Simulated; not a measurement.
Born–Oppenheimer molecular dynamics of F3GeH3O (8 atoms, charge 0, multiplicity 1). It starts at the highest image of a converged band, a first-order saddle point between two minima.

These are results of RKS PBE0-D4/def2-SVP, not measurements.

* ensemble: NVE (velocity Verlet)
* time step: 0.5 fs
* steps asked: 200
* starting velocities drawn for: 300 K
* seed: 4664

First frame:

```xyz
8
Properties=species:S:1:pos:R:3
Ge 0.122 -0.107 0.020
O -0.014 -0.130 1.949
H -0.899 -0.104 2.334
F 1.678 0.245 -0.626
H -0.639 1.209 -0.183
F -0.869 -1.232 -0.836
F 0.982 -1.721 0.844
H 0.514 -1.160 1.766
```

Task: What does the run give?

Result: The run went to its last step.

```json
{"steps done": "200", "time covered": "100 fs", "mean temperature over the second half": "636 K", "spread of the potential energy over the second half": "7.7 meV per atom", "mean potential energy of the second half above the start": "-32.7 meV per atom"}
```

The conserved energy stayed within 0.47 meV per atom of its start (net change 0.04 meV per atom), so the integration is sound. The kinetic energy rose, since the run started high on the potential surface and went downhill. It ends in pieces (F2GeH2O + FH), so much of that is their flight and rotation, not heat. A run of 0.1 ps of so small a system gives no equilibrium averages. The orbitals stay closed-shell, which can raise the energy where a bond breaks towards radicals; this wasn't checked here.

Task: What happens to the structure?

Result: Between its relaxed ends the band would form Ge1–F7, O2–H8 and break Ge1–O2, F7–H8. These pairs go: Ge1–F7 2.01 → 3.28 Å, O2–H8 1.17 → 1.93 Å, Ge1–O2 1.93 → 1.75 Å, F7–H8 1.18 → 0.99 Å. In the last frame they stand as before the step (other bonds may differ from the relaxed reactants and products). It ends as F2GeH2O + FH. Pairs count as bonded within 1.25 times the sum of covalent radii (0.12 Å more for H–H). The details hang on the random start.

Task: How do temperature and energy run in time?

Result: 
| time (fs) | T (K) | potential energy less start (eV) | conserved less start (meV/atom) |
| --- | --- | --- | --- |
| 0 | 300 | 0.000 | 0.00 |
| 5 | 194 | 0.082 | 0.06 |
| 10 | 132 | 0.131 | 0.08 |
| 15 | 225 | 0.059 | 0.05 |
| 20 | 209 | 0.071 | 0.10 |
| 25 | 201 | 0.078 | 0.10 |
| 30 | 314 | -0.012 | -0.08 |
| 35 | 389 | -0.069 | 0.03 |
| 40 | 595 | -0.231 | -0.28 |
| 45 | 583 | -0.219 | 0.00 |
| 50 | 603 | -0.237 | -0.27 |
| 55 | 523 | -0.172 | 0.15 |
| 60 | 546 | -0.187 | 0.39 |
| 65 | 609 | -0.239 | 0.11 |
| 70 | 768 | -0.366 | -0.47 |
| 75 | 756 | -0.357 | -0.38 |
| 80 | 668 | -0.286 | 0.00 |
| 85 | 660 | -0.280 | -0.05 |
| 90 | 526 | -0.174 | 0.17 |
| 95 | 554 | -0.196 | 0.12 |
| 100 | 608 | -0.238 | 0.04 |

Time of the run: 8.9 min on 2 threads of Arm Neoverse V1, on a shared host, peak memory 0.24 GiB.
